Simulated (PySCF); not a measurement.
(Z)-1,3,3-trifluoroprop-1-ene (C3H3F3), SMILES F/C=C\C(F)F.

Geometry: PBE0-D3(BJ)/def2-SVP. One conformer was computed; it need not be the lowest.

Two levels are set side by side: TDA-PBE/def2-SVPD (PySCF) and TDA-PBE0/def2-SVPD (PySCF). Vertical, same geometry. The lowest singlet is HOMO−1→LUMO 99 % with PBE and HOMO→LUMO+1 80 %, HOMO−1→LUMO 16 % with the other functional; states are paired by order. Differences are taken from unrounded values.

```csv
quantity,TDA-PBE0
lowest singlet excitation (eV),7.67
lowest triplet excitation (TDA) (eV),4.36
first bright state (f over 0.05) (eV),8.02
its oscillator strength,0.50
```

Task: What does TDA-PBE give, and how far is it from TDA-PBE0? (An estimate is asked for; the answer gives what the named calculation found.)

Result: 
```
quantity                               TDA-PBE  TDA-PBE minus TDA-PBE0
-------------------------------------  -------  ----------------------
lowest singlet excitation (eV)            6.63                   -1.04
lowest triplet excitation (TDA) (eV)      4.45                    0.10
first bright state (f over 0.05) (eV)     7.60                   -0.42
its oscillator strength                   0.39                   -0.10
```

Functionals without exact exchange tend to place singlet excitations lower, as here. Differences between two approximate levels are no errors against the true value.

Rough cost on one machine, each run with all the roots and properties that it gave: TDA-PBE0 against TDA-PBE about 2 times.
